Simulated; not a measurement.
All-electron atom: Hs- in [Rn] 5f14 6d7 7s2.

All-electron calculation, scalar-relativistic Kohn-Sham, PBE, spin-polarised, spherical densities, point nucleus; open shells are filled with parallel spins first (spin-orbit coupling, left out, can overturn this in heavy ions); hard spherical wall at 5 bohr. Program: a radial shooting solver on a logarithmic mesh with Libxc functionals.

Energy parts (eV):
total: -1159879.80
kinetic: 1509552.88
electron-nucleus: -3071002.04
Hartree: 418938.88
exchange-correlation: -17369.52

Orbitals (lengths in bohr, moments of r in powers of bohr; r(max) is where P^2 peaks):
| orbital | occ. | eigenvalue (eV) | r(max) | <r> |
|---|---|---|---|---|
| 1s up | 1 | -175148.1 | 0.005744 | 0.01044 |
| 1s down | 1 | -175148.1 | 0.005744 | 0.01044 |
| 2s up | 1 | -35016.32 | 0.03662 | 0.04386 |
| 2s down | 1 | -35016.26 | 0.03662 | 0.04386 |
| 2p up | 3 | -26808.84 | 0.03347 | 0.04359 |
| 2p down | 3 | -26808.78 | 0.03347 | 0.04359 |
| 3s up | 1 | -9268.249 | 0.1055 | 0.1142 |
| 3s down | 1 | -9268.226 | 0.1055 | 0.1142 |
| 3p up | 3 | -7070.307 | 0.1133 | 0.1232 |
| 3p down | 3 | -7070.284 | 0.1133 | 0.1232 |
| 3d up | 5 | -5664.089 | 0.09361 | 0.1133 |
| 3d down | 5 | -5664.044 | 0.09361 | 0.1133 |
| 4s up | 1 | -2576.757 | 0.2340 | 0.2441 |
| 4s down | 1 | -2576.703 | 0.2340 | 0.2441 |
| 4p up | 3 | -1866.202 | 0.2598 | 0.2720 |
| 4p down | 3 | -1866.155 | 0.2598 | 0.2720 |
| 4d up | 5 | -1330.509 | 0.2624 | 0.2808 |
| 4d down | 5 | -1330.452 | 0.2624 | 0.2808 |
| 4f up | 7 | -817.8831 | 0.2220 | 0.2679 |
| 4f down | 7 | -817.8288 | 0.2220 | 0.2679 |
| 5s up | 1 | -628.7235 | 0.4693 | 0.4860 |
| 5s down | 1 | -628.5909 | 0.4692 | 0.4860 |
| 5p up | 3 | -395.7645 | 0.5348 | 0.5602 |
| 5p down | 3 | -395.6519 | 0.5348 | 0.5602 |
| 5d up | 5 | -204.6157 | 0.5904 | 0.6370 |
| 5d down | 5 | -204.5089 | 0.5904 | 0.6368 |
| 5f up | 7 | -29.4786 | 0.6698 | 0.8044 |
| 5f down | 7 | -29.2093 | 0.6696 | 0.8013 |
| 6s up | 1 | -92.3477 | 0.9503 | 1.024 |
| 6s down | 1 | -91.7861 | 0.9489 | 1.021 |
| 6p up | 3 | -34.4085 | 1.164 | 1.307 |
| 6p down | 3 | -33.2745 | 1.160 | 1.300 |
| 6d up | 5 | 6.2028 | 1.639 | 2.074 |
| 6d down | 2 | 7.6891 | 1.633 | 2.094 |
| 6f up | 0 | 24.6258 | 3.295 | 3.158 |
| 6f down | 0 | 25.5770 | 3.332 | 3.186 |
| 7s up | 1 | 2.8463 | 2.393 | 2.590 |
| 7s down | 1 | 4.1377 | 2.423 | 2.617 |
| 7p up | 0 | 12.2088 | 3.085 | 3.021 |
| 7p down | 0 | 13.1505 | 3.113 | 3.043 |
| 7d up | 0 | 25.5994 | 3.647 | 3.028 |
| 7d down | 0 | 26.4395 | 3.663 | 3.017 |

The highest occupied level is 6d down at 7.689 eV. Spin moment in Bohr magnetons: 3. The density falls to 0.001 e/bohr^3 at r = 4.36 bohr. The pressure on the wall is 27.6 GPa.

Time and hardware: the calculation behind this needed 0.7 s of wall time on one thread (processor not recorded).
